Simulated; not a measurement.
A nudged elastic band was laid between two geometries of FGeH3 + H3N (9 atoms, charge 0, multiplicity 1).

Computed with an electronic-structure code, RKS PBE-D4/def2-SVP.

```
movable images  : 5
climbing image  : yes
spring          : 5.0 eV/Å²
optimiser       : quadratic models (default)
start path      : through a guess of the saddle point
force threshold : 0.03 eV/Å
iteration limit : 60
end points      : relaxed
```

Initial state:

```xyz
9
Properties=species:S:1:pos:R:3
Ge 0.362 -0.043 -0.057
H 0.567 -0.240 1.464
H 1.701 0.230 -0.787
F -0.581 1.441 -0.276
H -0.429 -1.197 -0.717
N -2.773 0.056 1.332
H -2.778 -0.751 0.696
H -2.323 0.824 0.814
H -2.128 -0.187 2.096
```

Final state:

```xyz
9
Properties=species:S:1:pos:R:3
Ge -0.359 0.195 -0.731
H -1.044 -1.130 3.659
H 0.955 0.885 -0.303
F -0.981 1.134 -2.099
H -0.245 -1.262 -1.231
N -1.516 0.226 0.692
H -2.425 -0.218 0.526
H -1.670 1.150 1.110
H -1.096 -0.848 2.942
```

Problem. Which bonds break or form, and what moves?

Solution. Bonds broken: Ge1–H2, N6–H9. Bonds formed: Ge1–N6, H2–H9. FGeH3 + H3N becomes FGeH4N + H2.

Problem. Give the energies along the band, and the barrier.

Solution. The forces met the threshold. The highest image is number 2 of 0 to 6, 143.4 kJ/mol above the first end and 137.5 kJ/mol above the last; the last end lies 5.9 kJ/mol above the first. Neighbouring images differ by up to 1.3 eV, so the band resolves the path poorly. A vibrational analysis at the climbing image gives one clearly imaginary mode, 1277i cm⁻¹: a first-order saddle point. The orbitals stay closed-shell, which can raise the energy where a bond breaks towards radicals; this wasn't checked here.

```
image  path coordinate (Å)  energy (kJ/mol)  Ge1–H2 (Å)  N6–H9 (Å)  Ge1–N6 (Å)
    0                 0.00              0.0        1.55       1.03        3.43
    1                 1.85             17.4        1.55       1.03        3.39
    2                 3.70            143.4        1.98       1.25        2.00
    3                 4.64             30.0        2.68       2.02        1.85
    4                 5.58              8.5        3.56       2.54        1.83
    5                 6.52              6.7        4.17       2.55        1.83
    6                 7.46              5.9        4.64       2.53        1.83
```

Problem. What is the geometry of the highest image?

Solution. 
```xyz
9
Properties=species:S:1:pos:R:3:forces:R:3
Ge -0.280 0.008 -0.086 0.01 0.01 -0.01
H -0.057 -0.996 1.600 -0.01 0.00 0.00
H 0.918 0.879 0.352 0.00 0.00 0.00
F -0.953 1.030 -1.402 0.00 0.00 0.00
H -0.187 -1.351 -0.809 0.00 0.00 0.00
N -1.899 0.174 1.081 0.00 0.01 0.02
H -2.788 -0.148 0.670 0.00 -0.01 0.00
H -2.038 1.116 1.473 -0.01 0.00 -0.01
H -1.099 -0.579 1.685 0.01 -0.01 -0.01
```

Time of the run: 2.5 min on 2 threads of Arm Neoverse V1, with other jobs on the host, peak memory 0.13 GiB.
